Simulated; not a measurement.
Reactions of C2H5FSSi (`FC=C([SiH3])S`).

Calculated with an electronic-structure code (gas phase, PBE0-D4/def2-TZVP geometries, no zero-point term in ΔE). CCSD(T)/CBS adds triple-zeta CCSD(T) − MP2 to the extrapolated MP2 energy (def2 sets, frozen cores). This one scheme is used for every species. Double bonds are as drawn, so ΔE can hold a change between cis and trans. One conformer a species, not always the lowest.

Problem. Order these by ΔE at CCSD(T)/CBS, lowest first. (Estimate.)
A. `F/C=C(\[SiH3])S` + `CCB(O)S` → `CCB(S)O[SiH3]` + `F/C=C\S`
B. `F/C=C(\[SiH3])S` + `O=COCF` → `O=COC(F)[SiH3]` + `F/C=C\S`
C. `F/C=C(\[SiH3])S` + `C=C[Si](N)(O)F` → `C=C[Si](N)(F)O[SiH3]` + `F/C=C\S`
D. `F/C=C(\[SiH3])S` + `[NH2][AlH2]` → `[AlH2][NH][SiH3]` + `F/C=C\S`

Solution. C (-1.12 eV), A (-0.95 eV), D (-0.59 eV), B (+0.25 eV).

Largest T1 diagnostic: 0.015, for `O=COC(F)[SiH3]`.

Wall-clock times of runs on species here: PBE0-D4/def2-TZVP vibrational analysis (5 runs), 46 s to 3.8 min each. They ran on 2 to 4 threads of Arm Neoverse V1 or Arm Neoverse V2 (where recorded). Some shared hosts; development build.
